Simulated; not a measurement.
Results of a calculation; reference values are marked as such.
Correlation energies from several functionals, in hartree. Species: Ar [Ar]; Rb4+ [Ar] 3d10 4s2 4p3; Yb [Xe] 4f14 6s2. Code: a radial shooting solver on a logarithmic mesh with Libxc functionals. Model: non-relativistic Kohn-Sham, r2SCAN, spin-polarised, spherical densities, point nucleus; meta-GGA in the generalised Kohn-Sham scheme. Every spin shell is full or empty, so the densities are truly spherical. Functionals are evaluated on that one density, not self-consistently.

functional	Ar	Rb4+	Yb
PW92	-1.4244	-3.1308	-7.1103
VWN5	-1.4309	-3.1457	-7.1399
PZ	-1.4225	-3.1249	-7.1138
Wigner	-0.93022	-1.7029	-3.7649
Chachiyo	-1.3986	-3.0854	-7.0283
LYP	-0.75121	-1.6386	-3.7353
P86	-0.80136	-1.8788	-4.6553
PW91	-0.77019	-1.7972	-4.4375
AM05	-1.2945	-2.8975	-6.6773
TPSS	-0.71040	-1.6511	-4.1304
revTPSS	-0.72755	-1.6734	-4.1703
r2SCAN	-0.69787	-1.6634	-4.2132
B95	-0.81696	-2.0139	-5.1158
Tao-Mo	-0.65157	-1.5771	-4.0306

Timing: 3 timed runs behind this took 0.14 to 0.33 s of wall time each, on one thread (processor not recorded).
